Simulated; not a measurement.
Spin states of [NbO]+, started linear. Each multiplicity (1, 5) was relaxed separately, from its own r2SCANh/def2-TZVP with def2 ECPs geometry; that of the singlet:

```xyz
2

Nb     0.0280    -0.0028    -0.8202
O     -0.0280     0.0028     0.8202
```

Charge 1. Energies are electronic, without zero-point terms. Runs at multiplicity 3 are not shown (unconverged, doubtful or too high), so this orders the listed states alone. The multiplicity alone is fixed; the spatial state is the one that the search reached.

Results with frozen-core CCSD(T)/def2-TZVP with def2 ECPs (restricted for the singlet, unrestricted otherwise):

```csv
state,ΔE (kcal/mol),<S²> of the reference,point group,bonding,Hessian
singlet,0.0,0.00,C∞v,same bonds,minimum
quintet,74.6,6.01,C∞v,same bonds,minimum
```

- singlet: Bonds (Å): Nb1–O2 1.665.
- quintet: Distances (Å): Nb1–O2 1.943.

Frozen orbitals beyond the core potentials: 1. Spin–orbit coupling is left out, which matters for heavy atoms.
singlet: The log notes that the restricted HF determinant, a minimum among restricted ones, is lowered by spin polarisation, as is common in HF with low-lying triplets, stretched bonds or diradicals.
singlet: A triplet lies lower and the symmetry allows degenerate orbitals, so this restricted singlet may rest on one determinant of a state that needs two.
